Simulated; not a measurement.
Results of a calculation; reference values are marked as such.
Lr91+, configuration [Ne] 3s2. Level of theory: Dirac Kohn-Sham, exchange-only PBE, spin-unpolarised, spherical densities, finite nucleus; Fermi nuclear charge, rms radius 5.95 fm (estimated from 0.836 A^(1/3) + 0.57 fm) (a radial shooting solver on a logarithmic mesh with Libxc functionals). Some entries of the table are withheld. Estimate them.

| orbital | occ. | eigenvalue (eV) | <r> (bohr) | r(max) (bohr) |
|---|---|---|---|---|
| 1s1/2 | 2 | -163293.4 | 0.01142 | 0.006493 |
| 2s1/2 | 2 | (1) | 0.04651 | 0.04021 |
| 2p1/2 | 2 | (2) | (3) | (4) |
| 2p3/2 | 4 | (5) | (6) | (7) |
| 3s1/2 | 2 | -16004.37 | 0.1152 | (8) |

Answer. 
(1) 2s1/2 eigenvalue (eV): -39445.36
(2) 2p1/2 eigenvalue (eV): -38700.11
(3) 2p1/2 <r> (bohr): 0.03686
(4) 2p1/2 r(max) (bohr): 0.02750
(5) 2p3/2 eigenvalue (eV): -31683.48
(6) 2p3/2 <r> (bohr): 0.04832
(7) 2p3/2 r(max) (bohr): 0.03780
(8) 3s1/2 r(max) (bohr): 0.1102

The calculation behind this took 0.03 s on one thread (processor not recorded).
